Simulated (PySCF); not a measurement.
barium atom (Ba), singlet (core potentials on Ba).

PySCF was given this input:
```python
from pyscf import gto, scf, dft

mol = gto.M(
    atom='''
Ba    0.000000    0.000000    0.000000
''',
    basis='def2-svp',
    ecp={'Ba': 'def2-svp'},
    charge=0,
    spin=0,
    verbose=4,
)

mf = dft.RKS(mol)
mf.xc = 'pbe'
mf.kernel()
mf.analyze()
```

**Question.** What is the computed number of basis functions (PySCF with PBE/def2-SVP)?

**Answer.** 23

**Question.** Predict the total energy from PBE/def2-SVP.

**Answer.** -25.440389 Ha
